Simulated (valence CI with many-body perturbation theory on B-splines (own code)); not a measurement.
**Valence orbitals of Rf54+**

Computed by relativistic CI+MBPT: four valence electrons over a frozen Dirac-Fock core [Kr] 4d10, radial functions for each j: 8 s, 8 p, 9 d, 9 f, 6 g, 3 h, 2 i, with the one-electron correlation potential Σ1, the two-electron term Σ2, the three-electron term Σ3, Breit, model QED; selected CI, second order for the rest, scaled by the run's own slope (own B-spline code, finite nucleus).

No measured spectrum was set against this ion. As an estimate, large intervals hold to a few tenths of a per cent, small ones and those within an open d or f shell to about a per cent. Core correlation moves these levels by up to 14000 cm⁻¹, and in measured spectra 5 to 20 % of such shifts remained as error; rates that hang on mixing are uncertain with them. Only levels of the ground parity were solved; by the run's estimate the other parity begins above the list, which can be wrong where configurations are misplaced. The start configuration was taken from a lighter ion of the sequence.

These are the spectroscopic orbitals of the CI (the correlating ones are not listed), shaped by the core and the other valence electrons. h is the expectation value of the core's Dirac-Fock operator, without the valence repulsion; Σ1 is computed up to l = 3 at one energy for each symmetry, that of its lowest orbital but kept below the first core excitation, so for empty shells it is not the orbital's own correlation shift; Breit and QED include the response of the core.

```csv
Orbital,h (hartree),Σ1 (cm⁻¹),Breit (cm⁻¹),QED (cm⁻¹),⟨r⟩ (bohr)
5s1/2,-100.85,-22498,21717,15949,0.4457
6s1/2,-64.731,-7863,10700,8034,0.6956
7s1/2,-45.163,-3960,6110,4703,0.9970
5p1/2,-97.226,-22198,32658,2740,0.4485
6p1/2,-62.812,-8135,16901,1447,0.7006
7p1/2,-44.015,-4130,9576,852,1.008
5p3/2,-88.81,-15552,14799,3081,0.4941
6p3/2,-58.43,-6518,7989,1685,0.7549
7p3/2,-41.43,-3474,5521,1011,1.072
5d3/2,-83.399,-16886,12668,-631,0.4941
6d3/2,-55.494,-7175,7052,-331,0.7631
7d3/2,-39.66,-3860,4269,-194,1.089
5d5/2,-81.792,-15595,8423,13.7,0.5051
6d5/2,-54.631,-6696,4635,23.9,0.7761
7d5/2,-39.141,-3614,2865,19.9,1.104
4f5/2,-125.49,-33606,11160,-2435,0.2492
5f5/2,-75.64,-17238,5098,-820,0.4903
4f7/2,-124.32,-31986,4093,-1586,0.2531
5f7/2,-75.154,-16523,2196,-497,0.4943
5g7/2,-69.782,,234,-355,0.4617
5g9/2,-69.626,,-866,-225,0.4636
```

Among the shells of the start configuration 4f4, Σ1 is largest in size for 4f5/2, where it is 0.12 % of h.

Lowest root of each symmetry, sizes in configuration state functions:

```
 J  Parity  Roots  Reference  Variational  Second order  Change by selected CI (cm⁻¹)  Change by second order (cm⁻¹)
 0    even      4         14         9543          7630                        -12271                             -2
 1    even      5         30        22455         10714                         -7713                             -4
 2    even     11         52        24737         26272                         -9339                            -24
 3    even      9         54        23204         38652                         -8052                            -72
 4    even     12         59        23936         42680                         -7569                            -63
 5    even      9         48        23155         41141                         -6364                            -56
 6    even      9         39        23658         33973                         -6849                            -74
 7    even      6         25        23196         24210                         -6731                            -52
 8    even      6         18        23954         12650                         -6782                            -13
 9    even      2          7        17673          8360                         -6497                             -7
10    even      2          3        13285          4121                         -6874                             -3
```

Timing: the run behind this needed 4.5 min of wall time on one thread of Intel Xeon at 2.3 GHz. The host was shared with other jobs, which can slow a run.
